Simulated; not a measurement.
Reaction (ligand exchange at a Ga–N bond): `CC[N](C)[GaH][Cl]` + CH₃SH → `C[S][GaH][Cl]` + `CCNC`

Computed with an electronic-structure code on PBE0-D4/def2-TZVP structures; ΔE is electronic, products minus reactants. CCSD(T)/CBS is the MP2 limit (def2-TZVPP, def2-QZVPP) plus CCSD(T) − MP2 in def2-TZVPP, frozen cores. This one scheme is used for every species. DFT in def2-TZVPP. B3LYP here is the variant with VWN-RPA as its local correlation; programs differ in this. For Ga outer-core shells are correlated without core-valence functions, which leaves a few kJ/mol of doubt a bond. Scalar relativity is left out up to krypton. One conformer a species, not always the lowest.

`CC[N](C)[GaH][Cl]`:

```xyz
15

C     0.826    1.502    0.870
C    -0.429    0.652    0.739
N    -0.307   -0.454   -0.186
C    -0.197   -0.080   -1.575
Ga   -0.304   -2.164    0.401
Cl   -0.103   -3.651   -1.139
H     1.101    1.967   -0.079
H     1.669    0.895    1.207
H     0.668    2.304    1.596
H    -1.269    1.293    0.430
H    -0.694    0.257    1.726
H    -0.206   -0.968   -2.209
H    -1.039    0.559   -1.875
H     0.728    0.469   -1.790
H    -0.443   -2.581    1.885
```

CH₃SH:

Cartesian coordinates in Å:
```
C 0.190 -0.260 -0.371
S 0.174 0.465 1.283
H -0.623 -0.973 -0.503
H 1.137 -0.794 -0.459
H 0.150 0.506 -1.144
H -1.028 1.055 1.194
```

`C[S][GaH][Cl]`:

Z-matrix (Å, degrees):
```
C
S 1 1.818
H 1 1.088 2 111.5
H 1 1.089 2 107.3 3 119.9
H 1 1.089 2 109.5 3 -121.4
Ga 2 2.175 1 103.9 3 21.1
Cl 6 2.152 2 116.4 1 -2.1
H 6 1.550 2 124.6 1 178.7
```

`CCNC`:

Cartesian coordinates in Å:
```
C 0.871 1.593 0.413
C -0.231 0.598 0.115
N 0.313 -0.677 -0.301
C -0.702 -1.677 -0.537
H 1.511 1.729 -0.461
H 0.456 2.562 0.696
H 1.499 1.248 1.240
H -0.859 0.975 -0.700
H -0.895 0.504 0.994
H 0.967 -1.007 0.399
H -0.233 -2.630 -0.790
H -1.379 -1.842 0.319
H -1.319 -1.377 -1.388
```

(1) Is it downhill or uphill in electronic energy at CCSD(T)/CBS, and by how much? (An estimate is asked.)

(2) What do these levels give: PBE-D4, r2SCAN-D4, ωB97X-V, ωB97M-V, B2PLYP, PBE, r2SCAN, B3LYP, HF/def2-TZVPP, SCS-MP2/def2-QZVPP, HF/CBS(def2), CCSD/CBS(def2)? (Estimate.)

Largest T1 diagnostic among the species: 0.013.

## Answers

(1) The program gave: Downhill: ΔE = -9.8 kcal/mol.

(2) Computed: PBE-D4 -11.7, r2SCAN-D4 -11.8, ωB97X-V -10.7, ωB97M-V -11.2, B2PLYP -10.8, PBE -12.6, r2SCAN -12.1, B3LYP -12.2, HF/def2-TZVPP -13.6, SCS-MP2/def2-QZVPP -9.3, HF/CBS(def2) -13.2, CCSD/CBS(def2) -10.1 kcal/mol.

The D4 term adds +1.4 kcal/mol with B3LYP and +0.8 kcal/mol with PBE0; it sums over pairs of atoms, weighted by their polarisabilities, and B3LYP, whose exchange is more repulsive, gets the larger term. In def2-TZVPP, CCSD(T) changes the Hartree–Fock value by +4.6 kcal/mol (the triples alone add +0.3 kcal/mol) and MP2 changes it by +4.7 kcal/mol.

Wall-clock times of runs on species here (6 to 15 atoms): PBE-D4/def2-TZVPP single point (4 runs), 0.4 to 13 s each on 2 to 4 threads, plus one NVIDIA H100 GPU for one of the runs; r2SCAN-D4/def2-TZVPP single point (4 runs), 0.65 to 14 s each on 2 to 4 threads, plus one NVIDIA H100 GPU for one of the runs; B97M-V/def2-TZVPP single point (3 runs), 0.9 to 9.5 s each on 4 threads; CCSD(T)/def2-QZVPP single point, 14 s on 4 threads; PBE0-D4/def2-TZVP relaxation (4 runs), 2.7 to 52 s each on 2 to 4 threads, plus one NVIDIA H100 GPU for one of the runs; PBE0-D4/def2-TZVP vibrational analysis (3 runs), 7.5 s to 2.1 min each on 4 threads. They ran on AMD EPYC 7R13 or Intel Xeon 6975P-C (where recorded). Some hosts and some GPUs were shared, so the times are rough. The program was a development build.
